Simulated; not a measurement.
A search over several starts for the lowest SCF solution of Cu(NH3)(SeMe) (CH6CuNSe) at the given spin, in a small basis.

```yaml
crystal:
  periodic: [false, false, false]
  atoms:
    - {symbol: Cu, position_ang: [0.307002, -0.798374, 0.374400]}
    - {symbol: N, position_ang: [0.340659, -0.866617, 2.333516]}
    - {symbol: H, position_ang: [-0.599686, -0.798810, 2.752060]}
    - {symbol: H, position_ang: [0.903164, -0.108826, 2.749907]}
    - {symbol: H, position_ang: [0.747898, -1.751949, 2.671885]}
    - {symbol: Se, position_ang: [0.302063, -0.807128, -1.868896]}
    - {symbol: C, position_ang: [-0.400720, 1.023738, -2.189757]}
    - {symbol: H, position_ang: [-1.414591, 1.148590, -1.764886]}
    - {symbol: H, position_ang: [-0.458881, 1.164190, -3.286641]}
    - {symbol: H, position_ang: [0.273103, 1.795186, -1.771590]}
basis:
  gaussian: {orbitals: def2-SVP}
magnetization: {spin_polarized: true, initial_magnetization: 0}
hamiltonian: {xc: pbe0, dispersion: d4}
output: {orbitals: {seedname: orbitals}}
```

```sh
$ dft run in.yaml --threads 4 --pin off --events-out ev --progress --plain --max-ram 3916MiB
```

Shortened log:

```
Functional definition: PBE0
1257 factors; integrals over basis functions are off by at most 1.3e-3 eV
mean field evaluation 1: about -112574.7877 eV, gradient 4.6e1 eV
mean field evaluation 2: about -112527.3643 eV, gradient 1.4e2 eV
mean field evaluation 4: about -112582.9796 eV, gradient 5.5e0 eV
mean field evaluation 8: about -112583.2887 eV, gradient 6.3e-1 eV
mean field evaluation 16: about -112583.2910 eV, gradient 1.9e-4 eV
mean field -112583.29098970 eV, -4137.3596321759 hartree, gradient 4.6e-5 eV, S^2 0.000000; 0 other end points of the search recorded, 0 dependent functions left out
reference -112583.29103076 eV, -4137.3596336848 hartree; 41, 41 occupied and 80, 80 virtual orbitals, 1257 factors
Total energy: -112583.45281424 eV, -4137.3655791181 hartree
```

It took 3.5 s on 4 threads of Arm Neoverse V1 on a shared host.
